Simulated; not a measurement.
**Ligand exchange: C2H4Br2 + SiH(CH3)Br2 → C3H7Br + SiHBr3**

Gas-phase species: C2H4Br2 (1,1-dibromoethane) `CC(Br)Br`, singlet; SiH(CH3)Br2, singlet; C3H7Br (2-bromopropane) `CC(C)Br`, singlet; SiHBr3 `Br[SiH](Br)Br`, singlet. The partners trade Br for CH3: C–Br and Si–CH3 bonds give way to C–CH3 and Si–Br.

Shapes, held fixed at every level: PBE0-D4/def2-TZVP. Programs: an electronic-structure code. The zero-point and thermal change to 298 K, harmonic and unscaled (PBE0-D4/def2-TZVP), is +5.3 kJ/mol.

| level | kind | ΔH(298 K) (kJ/mol) | less CCSD(T)/def2-TZVPP |
| --- | --- | --- | --- |
| SPW92/def2-TZVPP | LDA | -97.8 | -0.5 |
| PBE0-D4/def2-TZVPP | global hybrid | -101.1 | -3.8 |
| r2SCAN0-D4/def2-TZVPP | global hybrid | -104.2 | -6.9 |
| B2PLYP/def2-TZVPP | double hybrid | -98.3 | -1.0 |
| MP2/def2-TZVPP | perturbation theory | -99.1 | -1.8 |
| CCSD/def2-SVP | coupled cluster or CI | -111.6 | -14.3 |
| CCSD(T)/def2-TZVPP | coupled cluster or CI | -97.3 | 0.0 |

The highest level, CCSD(T)/def2-TZVPP, gives ΔH(298 K) = -97.3 kJ/mol; the levels span -111.6 to -97.3. The column of differences is taken from that level and isn't an error. No measured value is set beside it here. Relativity is left out for Br. Outer-core shells of Br are correlated, in sets that cover them unevenly.

Run times: 28 timed runs behind this (inputs of 5 to 11 atoms) took 0.8 s to 5.3 min of wall time each (median 7.3 s), on 4 threads of various Arm Neoverse and Intel Xeon processors (where recorded). Some hosts were shared with other jobs. The program was a development build.
